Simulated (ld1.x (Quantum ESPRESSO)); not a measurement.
**PBE TM dataset for Co (Z = 27), fully relativistic all-electron reference.**

The input file (ld1.x (Quantum ESPRESSO) 7.5):

```
&input
   title='Co', zed=27., rel=2, dft='PBE', iswitch=3,
   config='[Ar] 3d7 4s2 4p0', rel_dist='average',
   nld=5, rlderiv=2.65, eminld=-7.0, emaxld=5.0, deld=0.02
 /
 &inputp
   pseudotype=2, tm=.true., lloc=-1, rcloc=1.35,
   nlcc=.false.,
   file_pseudopw='Co.UPF', file_wfcaegen='ae.wfc', file_wfcncgen='nc.wfc', file_beta='beta', file_chi='chi'
 /
3
4S  1  0   2.00   0.00  2.45  2.45  0.0
3P  2  1   6.00   0.00  0.95  0.95  0.0
3D  3  2   7.00   0.00  1.10  1.10  0.0
 &test
   configts(1)='3p6 3d7 4s2 4p0'
 /
```

Command:

```bash
ld1.x < Co.in > Co.out
```

Output (shortened: banner, matrices, multipoles, cross overlaps and the repeated all-electron block are left out):

```
Program LD1 v.7.5
     --------------------------- All-electron run ----------------------------

     Co
     dirac relativistic calculation

     atomic number is 27.00
     dft =PBE   lsd =0 sic =0 latt =0  beta=0.20 tr2=1.0E-14
     Exchange-correlation= PBE
                           (   1   4   3   4   0   0   0)
     mesh =1193 r(mesh) =  99.89935 a.u. xmin = -7.00 dx = 0.01250
     1 Ry =  13.60569312 eV, c = 137.03599908

     n l j   nl                  e(Ry)          e(Ha)          e(eV)
     Spin orbit split results
     1 0 0.5 1S 1( 2.00)      -557.9547      -278.9773     -7591.3599
     2 0 0.5 2S 1( 2.00)       -66.0552       -33.0276      -898.7273
     2 1 0.5 2P 1( 2.00)       -57.3003       -28.6502      -779.6105
     2 1 1.5 2P 1( 4.00)       -56.2109       -28.1054      -764.7876
     3 0 0.5 3S 1( 2.00)        -7.5247        -3.7624      -102.3793
     3 1 0.5 3P 1( 2.00)        -4.9144        -2.4572       -66.8638
     3 1 1.5 3P 1( 4.00)        -4.7782        -2.3891       -65.0105
     3 2 1.5 3D 1( 2.80)        -0.6115        -0.3057        -8.3196
     3 2 2.5 3D 1( 4.20)        -0.5973        -0.2987        -8.1273
     4 0 0.5 4S 1( 2.00)        -0.4020        -0.2010        -5.4692
     4 1 0.5 4P 1( 0.00)        -0.0962        -0.0481        -1.3086
     4 1 1.5 4P 1( 0.00)        -0.0927        -0.0463        -1.2612
     Averaged results
     1 0     1S 1( 2.00)      -557.9547      -278.9773     -7591.3599
     2 0     2S 1( 2.00)       -66.0552       -33.0276      -898.7273
     2 1     2P 1( 6.00)       -56.5740       -28.2870      -769.7286
     3 0     3S 1( 2.00)        -7.5247        -3.7624      -102.3793
     3 1     3P 1( 6.00)        -4.8236        -2.4118       -65.6283
     3 2     3D 1( 7.00)        -0.6030        -0.3015        -8.2042
     4 0     4S 1( 2.00)        -0.4020        -0.2010        -5.4692
     4 1     4P 1( 0.00)        -0.0939        -0.0469        -1.2770

     final scf error:  8.0E-15 reached in  28 iterations

     Etot =   -2786.361113 Ry,   -1393.180557 Ha,  -37910.374238 eV

     Ekin =    2828.214127 Ry,    1414.107063 Ha,   38479.813494 eV
     Encl =   -6681.128989 Ry,   -3340.564495 Ha,  -90901.390742 eV
     Eh   =    1185.264610 Ry,     592.632305 Ha,   16126.346553 eV
     Exc  =    -118.710861 Ry,     -59.355430 Ha,   -1615.143545 eV

     normalization and overlap integrals

     s(1S/1S) =  1.000000  <r> =   0.0562  <r2> =    0.0042  r(max) =   0.0366
     s(2S/2S) =  1.000000  <r> =   0.2553  <r2> =    0.0770  r(max) =   0.2131
     s(2P/2P) =  1.000000  <r> =   0.2228  <r2> =    0.0611  r(max) =   0.1702
     s(2P/2P) =  1.000000  <r> =   0.2259  <r2> =    0.0627  r(max) =   0.1723
     s(3S/3S) =  1.000000  <r> =   0.7735  <r2> =    0.6913  r(max) =   0.6648
     s(3P/3P) =  1.000000  <r> =   0.8095  <r2> =    0.7739  r(max) =   0.6731
     s(3P/3P) =  1.000000  <r> =   0.8192  <r2> =    0.7927  r(max) =   0.6816
     s(3D/3D) =  1.000000  <r> =   1.0667  <r2> =    1.5429  r(max) =   0.6648
     s(3D/3D) =  1.000000  <r> =   1.0742  <r2> =    1.5666  r(max) =   0.6731
     s(4S/4S) =  1.000000  <r> =   2.8938  <r2> =    9.7901  r(max) =   2.3202
     s(4P/4P) =  1.000000  <r> =   4.3799  <r2> =   23.3063  r(max) =   3.2113
     s(4P/4P) =  1.000000  <r> =   4.4437  <r2> =   23.9891  r(max) =   3.2517

     ------------------------ End of All-electron run ------------------------

     --------------------- Generating NC pseudopotential ---------------------

      Generating local potential from pseudized AE potential:
      Matching radius rcloc =   1.3500

      Local pseudo, rcloc= 1.355 Estimated cut-off energy=    13.54 Ry

     Fully relativistic calculation: |psi|^2

     Wfc 4S LC norm =  0.99996788 SC norm =  0.00002987 missing  0.00000225

     Wfc 3P LC norm =  0.99965865 SC norm =  0.00034135 missing  0.00000000

     Wfc 3P LC norm =  0.99966507 SC norm =  0.00033492 missing  0.00000001

     Wfc 3D LC norm =  0.99978623 SC norm =  0.00021376 missing  0.00000001

     Wfc 3D LC norm =  0.99978817 SC norm =  0.00021132 missing  0.00000051

      Wfc   4S  rcut= 2.470  Using Troullier-Martins method

      Wfc   3P  rcut= 0.955  Using Troullier-Martins method

      Wfc   3P  rcut= 0.955  Using Troullier-Martins method

      Wfc   3D  rcut= 1.110  Using Troullier-Martins method

      Wfc   3D  rcut= 1.110  Using Troullier-Martins method

     ------------------- End of pseudopotential generation -------------------

     Computing logarithmic derivative in   2.64569
     Message from routine run_pseudo:
     Warning: convergence not achieved
     Computing logarithmic derivative in   2.64569
     Computing the partial wave expansion
     R is outside the sphere for l=    0 j= 0.50
     R is outside the sphere for l=    1 j= 0.50
     R is outside the sphere for l=    1 j= 1.50
     R is outside the sphere for l=    2 j= 1.50
     R is outside the sphere for l=    2 j= 2.50

     ---------------------- Testing the pseudopotential ----------------------

     Co
     dirac relativistic calculation

     atomic number is 27.00   valence charge is 15.00
     dft =PBE   lsd =0 sic =0 latt =0  beta=0.20 tr2=1.0E-14
     mesh =1193 r(mesh) =  99.89935 xmin = -7.00 dx = 0.01250

     n l  j  nl             e AE (Ry)       e PS (Ry)    De AE-PS (Ry)
     2 1 0.5 3P   1( 2.00)       -4.91440       -4.91441        0.00001
     2 1 1.5 3P   1( 4.00)       -4.77818       -4.77831        0.00012
     3 2 1.5 3D   1( 2.80)       -0.61148       -0.61143       -0.00005
     3 2 2.5 3D   1( 4.20)       -0.59735       -0.59739        0.00004
     1 0 0.5 4S   1( 2.00)       -0.40198       -0.40198        0.00000
     3 1 0.5 4P   1( 0.00)       -0.09618       -0.09459       -0.00160
     3 1 1.5 4P   1( 0.00)       -0.09270       -0.09131       -0.00138

     eps = 1.0E-11  iter =201

     Etot =   -2786.361113 Ry,   -1393.180557 Ha,  -37910.374238 eV
     Etotps =  -212.803887 Ry,    -106.401944 Ha,   -2895.344385 eV

     Ekin =     149.581941 Ry,      74.790971 Ha,    2035.165992 eV
     Encl =    -459.238142 Ry,    -229.619071 Ha,   -6248.253224 eV
     Ehrt =     186.015325 Ry,      93.007662 Ha,    2530.867422 eV
     Ecxc =     -23.880783 Ry,     -11.940391 Ha,    -324.914604 eV
     Epseu=     -65.282229 Ry,     -32.641114 Ha,    -888.209971 eV

     ---------------------- End of pseudopotential test ----------------------
```

Note: ghost state, extra bound levels that the all-electron valence spectrum of the same l lacks: s at -35.7 eV. A true bound ghost makes a file unfit for plane-wave use.

Generation and configuration tests took about 7.1 s on one core of a shared server CPU.
